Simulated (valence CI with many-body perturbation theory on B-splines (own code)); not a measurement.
**Fl LXXXIV: electric-dipole lines**

Calculated by relativistic CI+MBPT: three valence electrons over a frozen Dirac-Fock core [Ar] 3d10, a basis of 11 s, 11 p, 9 d, 7 f, 5 g, 2 h, 1 i functions for each j, with the one-electron correlation potential Σ1, the two-electron term Σ2, the three-electron term Σ3, Breit, model QED; selected CI, second order for the rest (own B-spline code, finite nucleus).

The last digits are not significant, and no measured levels were compared; by estimate large intervals hold to a few tenths of a per cent, small ones and those within an open d or f shell to about a per cent. The start configuration was taken from a lighter ion of the sequence.

Lines 51 to 100 of 264 in falling wavelength, among levels below 3085.7 eV, chosen from the strongest by gf and those to the six lowest levels. Wavelengths and rates use the calculated energies. Electric multipoles are in the length gauge, E1 and E2 with the static RPA response of the core. Weak lines are less certain than strong ones. Lines between different terms over intervals too small for the method are left out, as are lines whose strength nearly cancels. The highest levels of a list are the least certain.

Levels are named by their leading jj configuration (3d3/2^4 stands for four electrons in 3d with j = 3/2), which in mixed levels can hold well under half, so a name can repeat and another be missing. Letters in brackets count levels of one name in rising energy.

```
λ vac (nm)                          Upper                       Lower   A (s⁻¹)  log gf  Branch %
     5.211      (4p1/2 4p3/2 4d5/2) J=9/2      (4s 4p3/2 4d5/2) J=9/2  7.84e+10   -0.50       0.4
     5.206  (4p1/2 4p3/2 4d3/2) J=5/2 [b]      (4s 4p3/2 4d3/2) J=7/2  1.30e+11   -0.50       0.2
     5.082  (4p1/2 4p3/2 4d3/2) J=3/2 [b]  (4s 4p3/2 4d3/2) J=5/2 [a]  8.37e+10   -0.89       0.1
     5.038          (4p1/2^2 4d3/2) J=3/2  (4s 4p1/2 4d3/2) J=3/2 [a]  5.38e+10   -1.09      12.1
     4.930          (4p1/2^2 4p3/2) J=3/2  (4s 4p1/2 4p3/2) J=3/2 [a]  4.51e+10   -1.18       0.3
     4.693     (4s 4p1/2 4d3/2) J=3/2 [a]  (4s 4p1/2 4p3/2) J=3/2 [b]  5.89e+10   -1.11       3.3
     4.416         (4s 4p1/2 4d3/2) J=5/2  (4s 4p1/2 4p3/2) J=3/2 [b]  1.79e+10   -1.50      12.0
     4.399  (4p1/2 4p3/2 4d3/2) J=5/2 [a]       (4p1/2 4p3/2^2) J=5/2  8.34e+10   -0.84       0.4
     4.366     (4s 4p1/2 4d3/2) J=3/2 [a]      (4s 4p1/2 4p3/2) J=5/2  2.02e+10   -1.64       1.1
     4.200          (4p1/2^2 4d3/2) J=3/2       (4p1/2^2 4p3/2) J=3/2  1.03e+11   -0.96      23.2
     4.125         (4s 4p1/2 4d3/2) J=5/2      (4s 4p1/2 4p3/2) J=5/2  7.30e+10   -0.95      49.0
     4.124     (4s 4p1/2 4d3/2) J=3/2 [a]  (4s 4p1/2 4p3/2) J=3/2 [a]  2.08e+10   -1.67       1.2
     4.070         (4s 4p1/2 4d3/2) J=1/2  (4s 4p1/2 4p3/2) J=3/2 [b]  7.91e+09   -2.41       0.0
     4.002     (4s 4p1/2 4d3/2) J=3/2 [b]  (4s 4p1/2 4p3/2) J=3/2 [b]  1.33e+10   -1.89       0.0
     3.913             (4s^2 4d3/2) J=3/2          (4s^2 4p3/2) J=3/2  4.48e+10   -1.39       0.1
     3.908         (4s 4p1/2 4d3/2) J=5/2  (4s 4p1/2 4p3/2) J=3/2 [a]  1.39e+09   -2.72       0.9
     3.762     (4s 4p1/2 4d3/2) J=3/2 [b]      (4s 4p1/2 4p3/2) J=5/2  1.03e+09   -3.06       0.0
     3.635         (4s 4p1/2 4d3/2) J=1/2  (4s 4p1/2 4p3/2) J=3/2 [a]  2.02e+10   -2.10       0.0
     3.581     (4s 4p1/2 4d3/2) J=3/2 [b]  (4s 4p1/2 4p3/2) J=3/2 [a]  4.03e+10   -1.51       0.1
     3.338     (4s 4p1/2 4f7/2) J=7/2 [b]  (4s 4p1/2 4d5/2) J=5/2 [b]  6.56e+11   -0.06      79.9
     3.335         (4s 4p1/2 4f7/2) J=5/2      (4s 4p1/2 4d5/2) J=3/2  7.92e+11   -0.10      76.5
     3.312         (4s 4p1/2 4f7/2) J=5/2  (4s 4p1/2 4d5/2) J=5/2 [b]  1.25e+11   -0.91      12.1
     3.301             (4s^2 4f7/2) J=7/2          (4s^2 4d5/2) J=5/2  8.26e+11    0.03      99.5
     3.297          (4p1/2^2 4f7/2) J=7/2       (4p1/2^2 4d5/2) J=5/2  6.26e+11   -0.09      63.0
     3.294     (4s 4p1/2 4f7/2) J=7/2 [a]  (4s 4p1/2 4d5/2) J=5/2 [a]  7.38e+11   -0.02      97.1
     3.287         (4s 4p1/2 4f7/2) J=9/2      (4s 4p1/2 4d5/2) J=7/2  6.25e+11    0.01      88.6
     3.248     (4s 4p1/2 4f7/2) J=7/2 [b]      (4s 4p1/2 4d5/2) J=7/2  9.42e+10   -0.92      11.5
     2.652     (4s 4p1/2 4d5/2) J=5/2 [a]  (4s 4p1/2 4p3/2) J=3/2 [b]  2.66e+10   -1.77       1.1
     2.617     (4s 4p3/2 4d5/2) J=3/2 [a]          (4s 4p3/2^2) J=3/2  1.01e+12   -0.38      13.6
     2.590     (4s 4p3/2 4d5/2) J=3/2 [a]          (4s 4p3/2^2) J=1/2  3.02e+11   -0.92       4.1
     2.545     (4s 4p1/2 4d5/2) J=5/2 [a]      (4s 4p1/2 4p3/2) J=5/2  7.01e+10   -1.39       2.8
     2.540  (4p1/2 4p3/2 4d5/2) J=5/2 [a]       (4p1/2 4p3/2^2) J=5/2  1.28e+12   -0.13       4.8
     2.539      (4p1/2 4p3/2 4d5/2) J=3/2       (4p1/2 4p3/2^2) J=3/2  1.35e+12   -0.28       4.8
     2.528  (4p1/2 4p3/2 4d5/2) J=5/2 [a]       (4p1/2 4p3/2^2) J=3/2  1.43e+11   -1.09       0.5
     2.526         (4s 4p1/2 4d5/2) J=3/2      (4s 4p1/2 4p3/2) J=1/2  1.89e+12   -0.14      50.0
     2.522     (4s 4p1/2 4d5/2) J=5/2 [b]  (4s 4p1/2 4p3/2) J=3/2 [b]  1.91e+12    0.04      77.3
     2.521     (4s 4p1/2 4f5/2) J=5/2 [b]  (4s 4p1/2 4d3/2) J=3/2 [b]  1.20e+12   -0.16      68.7
     2.518         (4s 4p1/2 4f5/2) J=3/2  (4s 4p1/2 4d3/2) J=3/2 [b]  3.40e+11   -0.89      16.2
     2.509         (4s 4p1/2 4d5/2) J=3/2  (4s 4p1/2 4p3/2) J=3/2 [b]  5.46e+11   -0.69      14.4
     2.498          (4p1/2^2 4d5/2) J=5/2       (4p1/2^2 4p3/2) J=3/2  2.12e+12    0.08      85.8
     2.494     (4s 4p3/2 4d5/2) J=5/2 [a]          (4s 4p3/2^2) J=5/2  1.84e+12    0.01      20.2
     2.492         (4s 4p1/2 4f5/2) J=3/2      (4s 4p1/2 4d3/2) J=1/2  1.29e+12   -0.32      61.5
     2.489         (4s 4p3/2 4d5/2) J=1/2          (4s 4p3/2^2) J=1/2  2.70e+12   -0.30      67.0
     2.484             (4s^2 4f5/2) J=5/2          (4s^2 4d3/2) J=3/2  1.51e+12   -0.08      91.6
     2.480     (4s 4p3/2 4d5/2) J=3/2 [b]          (4s 4p3/2^2) J=3/2  3.72e+11   -0.86       0.9
     2.475         (4s 4p1/2 4d5/2) J=7/2      (4s 4p1/2 4p3/2) J=5/2  2.19e+12    0.21      97.4
     2.469             (4s^2 4d5/2) J=5/2          (4s^2 4p3/2) J=3/2  2.61e+12    0.16     100.0
     2.462  (4p1/2 4p3/2 4d5/2) J=5/2 [b]       (4p1/2 4p3/2^2) J=5/2  4.45e+11   -0.62       1.4
     2.461     (4s 4p1/2 4d5/2) J=5/2 [a]  (4s 4p1/2 4p3/2) J=3/2 [a]  2.42e+12    0.12      95.7
     2.456     (4s 4p3/2 4d5/2) J=3/2 [b]          (4s 4p3/2^2) J=1/2  2.13e+12   -0.11       5.1
```

How does gf follow from A for the line at 2.489 nm?

gf = 1.4992 × (2J+1)_upper × A / σ², with σ = 4018387 cm⁻¹ and 2J+1 = 2: gf = 0.502.

Run time: the calculation behind this took 83 s on one thread of Intel Xeon 6975P-C (Granite Rapids). The host was shared with other jobs, which can slow a run.
